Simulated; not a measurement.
Consider the ligand exchange at the Si–S bond: `S[Si@H]1O[C@@H]1Cl` + H–F → `F[Si@H]1O[C@@H]1Cl` + H₂S.

Program: an electronic-structure code. Geometries: PBE0-D4/def2-TZVP. ΔE: electronic, gas phase. CCSD(T)/CBS adds triple-zeta CCSD(T) − MP2 to the extrapolated MP2 energy (def2 sets, frozen cores). This one scheme is used for every species. Functionals use def2-TZVPP. Each species was taken in one conformer, which may not be the lowest.

`S[Si@H]1O[C@@H]1Cl`:

Cartesian coordinates in Å:
```
S -0.269 -0.826 -2.165
Si 0.108 -0.478 -0.122
O 1.235 0.693 0.224
C -0.068 1.126 0.691
Cl -0.185 1.289 2.440
H -0.554 -2.122 -1.950
H 0.134 -1.729 0.658
H -0.401 2.048 0.223
```

H–F:

```xyz
2

F    -0.126   -0.271   -0.350
H     0.126    0.271    0.350
```

`F[Si@H]1O[C@@H]1Cl`:

Z-matrix (Å, degrees):
```
Si
O 1 1.645
C 1 1.797 2 50.1
F 1 1.580 2 117.3 3 111.7
H 1 1.467 2 119.3 3 -113.5
Cl 3 1.756 1 122.8 2 -100.4
H 3 1.085 1 125.7 2 97.1
```

H₂S:

```xyz
3

S    -0.098   -0.611    0.020
H     0.969    0.149   -0.264
H    -0.871    0.462    0.244
```

```tsv
species	BHLYP energy (Eh)
`S[Si@H]1O[C@@H]1Cl`	-1263.05083
H–F	-100.45182
`F[Si@H]1O[C@@H]1Cl`	-964.13559
H₂S	-399.40089
```

**Question.** Work out ΔE.

**Answer.** ΔE = (-964.13559) + (-399.40089) − (-1263.05083) − (-100.45182) = -0.03383 Eh = -88.8 kJ/mol. CCSD(T)/CBS gives -71.1 kJ/mol.

Largest T1 diagnostic among the species: 0.014.

From BLYP to BHLYP (50 % exact exchange), in def2-TZVPP and without D4, ΔE moves by −4.7 kJ/mol. In def2-TZVPP, CCSD(T) changes the Hartree–Fock value by +22.3 kJ/mol (the triples alone add +4.6 kJ/mol) and MP2 changes it by +27.2 kJ/mol.

Wall-clock times of runs on species here (2 to 8 atoms): PBE0-D4/def2-TZVPP single point (4 runs), 0.15 to 4 s each; PBE0-D4/def2-TZVP relaxation (4 runs), 0.6 to 47 s each; CCSD(T)/def2-TZVPP single point (4 runs), 0.25 s to 1.8 min each; PBE0-D4/def2-TZVP vibrational analysis (4 runs), 1.2 s to 2.3 min each. They ran on 2 to 4 threads of Arm Neoverse V1 or Arm Neoverse V2 (where recorded). Some hosts were shared, so the times are rough. The program was a development build.
